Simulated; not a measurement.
A geometry relaxed with PBE0-D3(BJ)/def2-TZVP, charge 0, multiplicity 1:

```xyz
10

C      1.1287     0.2402     0.2687
C     -0.0718    -0.1739    -0.5800
C     -1.3217    -0.2004     0.2236
S     -2.6459     0.6731    -0.0402
H      1.0053     1.2590     0.6410
H      2.0449     0.2014    -0.3227
H      1.2551    -0.4211     1.1293
H      0.0983    -1.1885    -0.9650
H     -0.1995     0.4920    -1.4350
H     -1.2934    -0.8817     1.0803
```

Task: Write the SMILES and the bond lengths and angles.

Result: `CCC=S`
Bonded distances (Å): C1–C2 1.527, C1–H5 1.092, C1–H6 1.091, C1–H7 1.093, C2–C3 1.486, C2–H8 1.098, C2–H9 1.091, C3–S4 1.608, C3–H10 1.095. Bond angles (°): C2–C1–H5 110.7, C2–C1–H6 110.4, C2–C1–H7 111.4, H5–C1–H6 108.2, H5–C1–H7 108.0, H6–C1–H7 108.0, C1–C2–C3 111.4, C1–C2–H8 108.9, C1–C2–H9 111.2, C3–C2–H8 107.7, C3–C2–H9 109.6, H8–C2–H9 107.9, C2–C3–S4 126.4, C2–C3–H10 114.4, S4–C3–H10 119.2.
